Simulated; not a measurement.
Results of a calculation; reference values are marked as such.
Cf3+, configuration [Rn] 5f9. Level of theory: scalar-relativistic Kohn-Sham, r2SCAN, spin-polarised, spherical densities, finite nucleus; open shells are filled with parallel spins first (spin-orbit coupling, left out, can overturn this in heavy ions); meta-GGA in the generalised Kohn-Sham scheme; Fermi nuclear charge, rms radius 5.84 fm (estimated from 0.836 A^(1/3) + 0.57 fm) (a radial shooting solver on a logarithmic mesh with Libxc functionals).

Normalised radial functions P(r) = r R(r), r in bohr:

r         5d down    6s up  6p down
0.001428   0.0001   0.1029   0.0050
0.002217   0.0003   0.1259   0.0098
0.003443   0.0010   0.1435   0.0193
0.005303   0.0030   0.1439   0.0364
0.008234   0.0092   0.1085   0.0664
0.01278    0.0272   0.0185   0.1114
0.01985    0.0755  -0.1175   0.1603
0.03082    0.1860  -0.2150   0.1686
0.04748    0.3726  -0.1178   0.0639
0.07372    0.5371   0.1919  -0.1548
0.1145     0.3356   0.2556  -0.2156
0.1777    -0.3973  -0.2539   0.1404
0.276     -0.7192  -0.2751   0.2935
0.4251     0.3182   0.5241  -0.2953
0.66       1.3223   0.1271  -0.3418
1.025      0.8801  -0.9844   0.5957
1.591      0.2095  -0.7992   0.9081
2.471      0.0162  -0.1908   0.4176
3.806      0.0002  -0.0119   0.0652

5d down: eigenvalue -156.18 eV, 2 radial nodes at r = 0.143, 0.385 bohr, <r> = 0.771 bohr, 90 % of the charge inside 1.12 bohr. 6s up: eigenvalue -87.216 eV, 5 radial nodes at r = 0.0137, 0.0571, 0.147, 0.322, 0.690 bohr, <r> = 1.29 bohr, 90 % of the charge inside 1.83 bohr. 6p down: eigenvalue -50.982 eV, 4 radial nodes at r = 0.0546, 0.155, 0.353, 0.787 bohr, <r> = 1.61 bohr, 90 % of the charge inside 2.31 bohr.

The run behind this took 0.68 s of wall time on one thread (processor not recorded).
